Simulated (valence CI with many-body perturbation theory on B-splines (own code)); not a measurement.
# Energy levels of Bh68+

Computed by relativistic CI+MBPT: three valence electrons over a frozen Dirac-Fock core [Kr], a basis of 9 s, 9 p, 10 d, 8 f, 5 g, 3 h, 1 i functions for each j, with the one-electron correlation potential Σ1, the two-electron term Σ2, the three-electron term Σ3, Breit, model QED; selected CI, second order for the rest (own B-spline code, finite nucleus).

The last digits are not significant, and no measured levels were compared; by estimate large intervals hold to a few tenths of a per cent, small ones and those within an open d or f shell to about a per cent. The list stops below the first excitations out of the core. Only levels of the ground parity were solved; by the run's estimate the other parity begins above the list, which can be wrong where configurations are misplaced.

Levels 1 to 7 of 7, with energies above the lowest level, (4d3/2^3) J=3/2. "Leading %" is the weight of the configuration and term that name the level; weights of strongly mixed levels are sums over their largest components and can fall short. In the jj column 3d3/2^4 stands for four electrons in 3d with j = 3/2.

```csv
No.,Configuration,Term,J,E (cm⁻¹),Leading %,Second component,g,Leading jj
1,4d3,2D,3/2,0,44,37 % 4d3 4F,0.763,4d3/2^3 (100 %)
2,4d3,4F,5/2,980810,77,20 % 4d3 2D,1.060,4d3/2^2 4d5/2 (100 %)
3,4d3,4P,3/2,1008800,38,35 % 4d3 4F,1.145,4d3/2^2 4d5/2 (100 %)
4,4d3,2H,9/2,1034700,51,40 % 4d3 2G,1.017,4d3/2^2 4d5/2 (100 %)
5,4d3,2G,7/2,1038900,51,26 % 4d3 2F,1.025,4d3/2^2 4d5/2 (100 %)
6,4d3,4P,1/2,1039100,55,45 % 4d3 2P,1.758,4d3/2^2 4d5/2 (100 %)
7,4d3,2D,5/2,1169200,54,25 % 4d3 2F,1.190,4d3/2^2 4d5/2 (100 %)
```

The ionisation energy to 4d2 3F_2 of the next ion comes out as 4980.3 eV (NIST: 4980 ± 50 eV (theoretical)). All 7 levels together are meant to be complete up to 1881800 cm⁻¹.

Time and hardware: the calculation behind this needed 45 s on one thread of Arm Neoverse V2. The host was shared, so the time is rough.
